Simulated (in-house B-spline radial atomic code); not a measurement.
**The plutonium ion Pu⁺: [Rn] 5f6 8p1 (an excited or competing configuration)**

Level of theory: Dirac-Hartree-Fock, average of configuration, Fermi nucleus of rms radius 5.8948 fm; calculated with a radial B-spline atomic code at the basis-set limit.

Z_r = [3n² - l(l+1)]/(2<r>); Z_e = n√(-2ε); the last column is Slater's effective charge. Values are occupation-weighted means over j. An effective charge above Z reflects the relativistic contraction of the inner shells.

| shell | electrons | ε (eV) | <r> (bohr) | Z_r | Z_e | Slater |
| --- | --- | --- | --- | --- | --- | --- |
| 1s | 2 | -122700 | 0.01323 | 113.41 | 94.96 | 93.70 |
| 2s | 2 | -23304 | 0.05468 | 109.74 | 82.77 | 89.85 |
| 2p | 6 | -19619 | 0.05117 | 97.71 | 75.95 | 89.85 |
| 3s | 2 | -6016.2 | 0.1424 | 94.83 | 63.08 | 82.75 |
| 3p | 6 | -4968.4 | 0.1462 | 85.51 | 57.33 | 82.75 |
| 3d | 10 | -3916.9 | 0.1348 | 77.91 | 50.90 | 72.85 |
| 4s | 2 | -1604.7 | 0.3089 | 77.69 | 43.44 | 66.25 |
| 4p | 6 | -1252.4 | 0.3308 | 69.53 | 38.38 | 66.25 |
| 4d | 10 | -855.88 | 0.3452 | 60.83 | 31.73 | 54.85 |
| 4f | 14 | -461.94 | 0.3403 | 52.90 | 23.31 | 43.45 |
| 5s | 2 | -380.44 | 0.6444 | 58.20 | 26.44 | 36.35 |
| 5p | 6 | -266.37 | 0.7195 | 50.73 | 22.12 | 36.35 |
| 5d | 10 | -131.5 | 0.8485 | 40.66 | 15.54 | 22.85 |
| 6s | 2 | -69.048 | 1.446 | 37.35 | 13.52 | 11.15 |
| 6p | 6 | -39.011 | 1.758 | 30.15 | 10.16 | 11.15 |
| 5f | 6 | -17.437 | 1.364 | 23.09 | 5.66 | 14.25 |
| 8p | 1 | -3.8392 | 10.36 | 9.17 | 4.25 | 2.00 |

The least bound orbital is 8p3/2 at -3.755 eV, and it is also the most diffuse (<r> = 10.59 bohr).

Spin-orbit splittings of the orbital energies (j = l + 1/2 above j = l - 1/2 when positive): 2p 4266 eV, 3p 998.3 eV, 3d 198.6 eV, 4p 266.4 eV, 4d 48.99 eV, 4f 12.84 eV, 5p 64.23 eV, 5d 9.832 eV, 6p 10.98 eV, 5f 0.9982 eV, 8p 0.2525 eV.

For the 1s electron the small component carries 13.4 % of the norm, the zero-frequency Breit interaction raises the level by 551 eV, self-energy by 382.3 eV, and vacuum polarisation lowers it by 98.31 eV.

Time and hardware: the run behind this needed 1.4 s (wall time) on one thread (processor not recorded).
